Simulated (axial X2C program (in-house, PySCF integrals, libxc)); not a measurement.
## Spin–orbit effects down a group: molecules with H (ions), PBE0

Computed with an in-house all-electron X2C program for linear molecules (integrals from PySCF), spin-free (one-electron X2C) or two-component (2c: spin–orbit coupling with atomic mean-field Coulomb and Gaunt terms, which also bring small scalar terms), in Dyall basis sets with cores contracted in-house; open shells are unrestricted.

Basis sets: At dyall-cv3z, Br dyall-cv3z, Cl dyall-av3z, F dyall-av3z, H dyall-v3z, I dyall-cv3z.

| molecule | spin-free state | Re (Å) | ωe (cm⁻¹) | De (eV) | 2c state | Re 2c (Å) | ωe 2c (cm⁻¹) | De 2c (eV) |
| --- | --- | --- | --- | --- | --- | --- | --- | --- |
| HF⁺ | M_S = 1/2, Λ = 1 | 1.008 | 3049.2 | 3.45 | Ω = 3/2 | 1.008 | 3049.9 | 3.47 |
| HCl⁺ | M_S = 1/2, Λ = 1 | 1.324 | 2654.6 | 4.70 | Ω = 3/2 | 1.324 | 2654.2 | 4.73 |
| HBr⁺ | M_S = 1/2, Λ = 1 | 1.453 | 2437.6 | 3.99 | Ω = 3/2 | 1.454 | 2433.7 | 4.03 |
| HI⁺ | M_S = 1/2, Λ = 1 | 1.635 | 2220.9 | 3.30 | Ω = 3/2 | 1.638 | 2202.3 | 3.23 |
| HAt⁺ | M_S = 1/2, Λ = 1 | 1.717 | 2100.8 | 2.96 | Ω = 3/2 | 1.745 | 1969.4 | n/a |

Q: Work out the shifts from the spin-free to the two-component result.

A: 

```json
{"molecule": "HF⁺", "2c state": "Ω = 3/2", "ΔRe (Å)": "0.000", "Δωe (cm⁻¹)": "0.7", "ΔDe (eV)": "0.02"}
{"molecule": "HCl⁺", "2c state": "Ω = 3/2", "ΔRe (Å)": "0.000", "Δωe (cm⁻¹)": "-0.4", "ΔDe (eV)": "0.03"}
{"molecule": "HBr⁺", "2c state": "Ω = 3/2", "ΔRe (Å)": "0.001", "Δωe (cm⁻¹)": "-3.9", "ΔDe (eV)": "0.04"}
{"molecule": "HI⁺", "2c state": "Ω = 3/2", "ΔRe (Å)": "0.003", "Δωe (cm⁻¹)": "-18.6", "ΔDe (eV)": "-0.07"}
{"molecule": "HAt⁺", "2c state": "Ω = 3/2", "ΔRe (Å)": "0.028", "Δωe (cm⁻¹)": "-131.4", "ΔDe (eV)": "n/a"}
```

Shifts of one unit in the last digit are rounding.

Fragments in 2c: F + H+, Cl+ + H, Br+ + H, I+ + H, At+ + H. Each entry is the lowest single determinant of a limited PBE0 search at one distance. De goes to single-determinant-based atoms at the same level (for ions the charge split of lowest energy) and is withheld (n/a) where an atom does not fit its ground term or J level. Main or longest-lived isotopes. Some light 2c atoms are not at their ground J level, so De misses part of their lowering (0.04 eV or less). The functionals have no current term, which raises determinants with orbital currents.

Cost: 10 timed runs behind this (inputs of 2 atoms) took 0.81 to 6 s of wall time each (median 2.8 s), on one thread of Arm Neoverse V1 or Intel Xeon 6975P-C (Granite Rapids), where recorded. Some hosts were shared with other jobs, which can slow a run.
